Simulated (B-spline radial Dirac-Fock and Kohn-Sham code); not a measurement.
**Form factor and incoherent scattering function of At⁵⁵⁺**

System: the At⁵⁵⁺ ion, configuration [Ar] 3d10 4s2.

Level of theory: configuration-average Dirac-Fock orbitals; a B-spline atomic structure program. f₀ is the Fourier transform of the spherical electron density, S the Waller-Hartree incoherent function, and s = sin θ/λ. The electron scattering factor follows from the Mott-Bethe formula f_e = 0.023934 Å⁻¹·(Z − f₀)/s².

```
s (Å⁻¹)      f₀       S  f_e (Å)
      0  30.000   0.000        –
   0.05  29.986   0.016  526.683
   0.06  29.980   0.024  365.794
   0.07  29.972   0.032  268.782
   0.09  29.954   0.053  162.650
   0.12  29.919   0.094   91.550
   0.15  29.873   0.146   58.640
   0.19  29.797   0.232   36.599
   0.25  29.650   0.397   21.196
   0.31  29.465   0.602   13.831
    0.4  29.119   0.975    8.359
   0.51  28.591   1.520    5.191
   0.65  27.772   2.315    3.242
   0.82  26.595   3.365    2.079
   1.04  24.856   4.763    1.331
   1.33  22.374   6.569    0.847
   1.69  19.286   8.731    0.551
   2.15  15.691  11.341    0.359
   2.73  12.001  14.200    0.234
   3.47   8.688  17.143    0.152
   4.41   6.321  20.066    0.097
   5.61   4.956  22.741    0.061
   7.13   3.944  24.959    0.038
```

f₀ starts at the number of electrons, 30, and has fallen to half at s ≈ 2.26 Å⁻¹. The sum of ⟨r²⟩ over the electrons is 0.7681 bohr². For an ion f_e diverges as s goes to zero, because of the net charge.

Values without a named source are computed, but for edge energies of neutral atoms, which are taken from tables.
